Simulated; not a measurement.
Reactions of CH9BOSi2 (`[SiH3]BOC[SiH3]`).

Isolated molecules relaxed with PBE0-D4/def2-TZVP; ΔE leaves out vibrations. CCSD(T)/CBS adds triple-zeta CCSD(T) − MP2 to the extrapolated MP2 energy (def2 sets, frozen cores). This one scheme is used for every species. For Ge, Mg outer-core shells are correlated without core-valence functions, which leaves a few kJ/mol of doubt a bond. Scalar relativity is left out up to krypton. Each species was taken in one conformer, which may not be the lowest.

Problem. Order these by ΔE at CCSD(T)/CBS, lowest first. (Best estimate.)
A. `[SiH3]BOC[SiH3]` + H₂O → `OCOB[SiH3]` + SiH₄
B. `[SiH3]BOC[SiH3]` + `[OH][GeH]([F])[F]` → `[F][GeH]([F])[O][SiH3]` + `COB[SiH3]`
C. `[SiH3]BOC[SiH3]` + `CC(N)N` → `CC(N)N[SiH3]` + `BOC[SiH3]`
D. `[SiH3]BOC[SiH3]` + H₂ → `BOC[SiH3]` + SiH₄
E. `[SiH3]BOC[SiH3]` + `[OH][Mg][N]([SiH3])[SiH3]` → `[SiH3][O][Mg][N]([SiH3])[SiH3]` + `BOC[SiH3]`
F. `[SiH3]BOC[SiH3]` + `CSS` → `CSS[SiH3]` + `COB[SiH3]`
G. `[SiH3]BOC[SiH3]` + H₂S → `[SiH3]BOCS` + SiH₄
H. `[SiH3]BOC[SiH3]` → `CB[SiH](O)[SiH3]`

Solution. E (-149.7 kJ/mol), B (-121.1 kJ/mol), F (-82.6 kJ/mol), C (-69.5 kJ/mol), H (-60.6 kJ/mol), D (-45.2 kJ/mol), G (+20.6 kJ/mol), A (+36.2 kJ/mol).

Largest T1 diagnostic: 0.015, for `[SiH3]BOC[SiH3]`.

Wall times of runs on species here: PBE0-D4/def2-TZVP vibrational analysis (13 runs), 0.15 s to 3.5 min each. They ran on 2 to 4 threads of various AMD EPYC, Arm Neoverse and Intel Xeon processors (where recorded), plus one NVIDIA H100 GPU for one of the runs. Some shared hosts and GPUs; development build.
